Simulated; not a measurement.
Mean bond length (Å) of eight silicon and germanium compounds: PBE-D3(BJ) beside B3LYP-D3(BJ), computed with an electronic-structure code for isolated molecules in the bases named; differences from unrounded values. The eight are the first of their class met in an unordered collection, after screening for sound electronic states; none was chosen by its value. Each level has its own optimised geometry.

| molecule | basis | B3LYP-D3(BJ) |
|---|---|---|
| C2H8FNSi2, SMILES N[Si@H]([SiH2]F)C=C | def2-SVP | 1.442 |
| C₂H₇FSi₂, SMILES F/C=C\[SiH2][SiH3] | def2-SVP | 1.506 |
| Si(H)2(Me)(vinyl) (C₃H₈Si), SMILES C=C[SiH2]C | def2-SVP | 1.336 |
| C₂H₈FNSi₂, SMILES C=C[SiH2][Si@H](N)F | def2-SVP | 1.440 |
| Si(H)(F)(Me)(OMe) (C2H7FOSi), SMILES CO[SiH](C)F | def2-SVP | 1.332 |
| C₄H₇ClSi, SMILES CC([SiH3])=C=CCl | def2-SVP | 1.388 |
| C₅H₆Si, SMILES C#C[SiH](C)C#C | def2-SVP | 1.357 |
| C₄H₁₀Si₂, SMILES C=C[SiH2]/C=C/[SiH3] | def2-SVP | 1.419 |

Problem. Estimate the PBE-D3(BJ) values and say how PBE-D3(BJ) differs from B3LYP-D3(BJ) over the set. (Estimate from the structure and the level; the computed values follow.)

Solution. 
```csv
molecule,PBE-D3(BJ),difference
"C2H8FNSi2, SMILES N[Si@H]([SiH2]F)C=C",1.452,0.010
"C₂H₇FSi₂, SMILES F/C=C\[SiH2][SiH3]",1.515,0.009
"Si(H)2(Me)(vinyl) (C₃H₈Si), SMILES C=C[SiH2]C",1.344,0.008
"C₂H₈FNSi₂, SMILES C=C[SiH2][Si@H](N)F",1.450,0.009
"Si(H)(F)(Me)(OMe) (C2H7FOSi), SMILES CO[SiH](C)F",1.341,0.009
"C₄H₇ClSi, SMILES CC([SiH3])=C=CCl",1.396,0.008
"C₅H₆Si, SMILES C#C[SiH](C)C#C",1.365,0.008
"C₄H₁₀Si₂, SMILES C=C[SiH2]/C=C/[SiH3]",1.428,0.009
```
PBE-D3(BJ) lies below B3LYP-D3(BJ) in 0 and above it in 8 of the eight; the mean signed difference is 0.009 and the largest 0.010 Å.
